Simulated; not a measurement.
Input (PBE-QIDH/def2-TZVPD):

Input:
```yaml
crystal:
  periodic: [false, false, false]
  atoms:
    - {symbol: Re, position_ang: [0.12185452, -0.16181673, 0.12575074]}
    - {symbol: O, position_ang: [1.71750234, -0.52288716, -0.35615445]}
    - {symbol: O, position_ang: [-0.64952823, -0.89532923, 1.45827635]}
    - {symbol: Cl, position_ang: [-1.04016951, 1.38129327, -1.07342826]}
basis:
  gaussian:
    orbitals: def2-TZVPD
hamiltonian:
  xc: {name: PBE-QIDH}
magnetization: {spin_polarized: true, initial_magnetization: 2}
correlation: {electrons: outside_noble_gas}
```

Output:

```
Functional definition: PBE-QIDH
integrals: 0.26 GiB planned
1147 factors; integrals over basis functions are off by at most 1.0e-3 eV
mean field: 1.11 GiB planned
mean field evaluation 1: about -18713.3118 eV, gradient 5.5e1 eV
mean field evaluation 2: about -18713.5625 eV, gradient 5.5e1 eV
mean field evaluation 4: about -18724.3189 eV, gradient 4.6e0 eV
mean field evaluation 8: about -18724.4934 eV, gradient 8.3e-1 eV
mean field evaluation 16: about -18724.5222 eV, gradient 4.2e-2 eV
mean field evaluation 32: about -18724.5223 eV, gradient 2.2e-5 eV
mean field -18724.52230798 eV, -688.1135028810 hartree, gradient 6.6e-6 eV, S^2 2.021784; 2 other end points of the search recorded, 0 dependent functions left out
11 core orbitals not correlated
reference -18724.52232885 eV, -688.1135036481 hartree; 14, 12 occupied and 144, 146 virtual orbitals, 1147 factors
second order -29.87439746 eV of doubles, -0.00000000 eV of singles
Total energy: -18734.48046133 eV, -688.4794582671 hartree
```
